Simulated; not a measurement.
`O=COC[SiH2]Cl`. The species carries charge 0 and has multiplicity 1.

```tsv
atom	x (Å)	y (Å)	z (Å)
O1	-1.398	0.766	1.568
C2	-0.304	1.242	1.481
O3	0.747	0.675	0.892
C4	0.520	-0.625	0.327
Si5	-0.206	-0.551	-1.414
Cl6	1.235	0.134	-2.709
H7	-0.008	2.222	1.881
H8	-0.146	-1.202	0.975
H9	1.498	-1.109	0.304
H10	-1.356	0.374	-1.486
H11	-0.582	-1.926	-1.820
```

(1) List the harmonic frequencies (cm⁻¹, unscaled) at PBE0-D4/def2-TZVP. (An estimate is asked.)

(2) Is this a minimum?

(3) Give the ideal-gas thermochemistry at 298.15 K and 1 bar (rigid rotor, harmonic oscillator; point group C1, symmetry number 1).

(4) Rotational constants (cm⁻¹)?

Results:

(1) The program gave: 32, 54, 131, 221, 327, 379, 529, 554, 669, 690, 757, 827, 902, 938, 966, 1045, 1210, 1289, 1312, 1395, 1436, 1824, 2243, 2273, 3064, 3069, 3138.

(2) Yes, all 27 modes are real.

(3) Zero-point energy 187.1 kJ/mol; H(298) − E = 209.2 kJ/mol; entropy 372.9 J/(mol·K), of which translation 169.0, rotation 118.6, vibration 85.2; G(298) − E = 98.0 kJ/mol. Modes under 100 cm⁻¹ are hindered rotations or soft bends, so the harmonic entropy is rough.

(4) 0.1761, 0.03709, 0.03492.

Wall-clock times of runs on this molecule (11 atoms): PBE0-D4/def2-TZVP relaxation, 46 s; PBE0-D4/def2-TZVP vibrational analysis, 4.7 min. They ran on 4 threads of Arm Neoverse V1 (where recorded). Some hosts were shared with other jobs. The program was a development build.
